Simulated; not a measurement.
Isomers of CH4B2. Gas-phase values, no solvent. One relaxed conformer stands for each flexible species; it need not be the lowest. Strings in code marks are SMILES.

Quantity: electronic energy of isomers of CH4B2 relative to `BB=C`, in kcal/mol. The DFT solution of `B=BC` is unstable or spin-contaminated; the geometry comes from it.

Species formed or compared: `B=BC` (neutral, multiplicity 1), with this geometry (Å):

```xyz
7

B      1.9258    -0.3434     0.2564
B      0.4278    -0.0869     0.2010
C     -1.0679     0.1821     0.2272
H      3.0791    -0.5412     0.3004
H     -1.3880     1.0755    -0.3142
H     -1.2800     0.3811     1.2919
H     -1.6969    -0.6671    -0.0500
```

Problem. Estimate the electronic energy of isomers of CH4B2 relative to `BB=C` that BLYP/cc-pVTZ // B3LYP-D3(BJ)/def2-TZVP returns for this input.

Solution. 39.2 kcal/mol.
